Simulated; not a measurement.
The numbers below are computed, except where a source is named.
N, 7 electrons, occupied as [He] 2s2 2p3.

Code: a radial shooting solver on a logarithmic mesh with Libxc functionals. Model: Dirac Kohn-Sham, BP86, spin-unpolarised, spherical densities, finite nucleus; open shells fill j = l - 1/2 first; Fermi nuclear charge, rms radius 2.5582 fm.

Energy parts (hartree):
total: -54.51704
kinetic: 54.40758
electron-nucleus: -128.18795
Hartree: 25.89671
exchange-correlation: -6.63338

Orbitals (lengths in bohr, moments of r in powers of bohr; <r^-3> diverges for s and p1/2):
orbital  occ.  eigenvalue (hartree)   <1/r>  <r^-3>  small-component weight
1s1/2       2             -14.15464   6.645       -                5.87e-04
2s1/2       2              -0.68645   1.103       -                6.32e-05
2p1/2       2              -0.26440  0.9392       -                4.86e-05
2p3/2       1              -0.26370  0.9379   3.115                4.86e-05

The highest occupied level is 2p3/2 at -7.176 eV. Summed over all electrons, <r^2> = 13.06 bohr^2, which gives a Langevin (diamagnetic) susceptibility term of -10.3 x 10^-6 cm^3/mol. The electron density at the nucleus is 212 e/bohr^3. The density falls to 0.001 e/bohr^3 at r = 3.47 bohr.

Cost: the run behind this needed 0.07 s on one thread (processor not recorded).
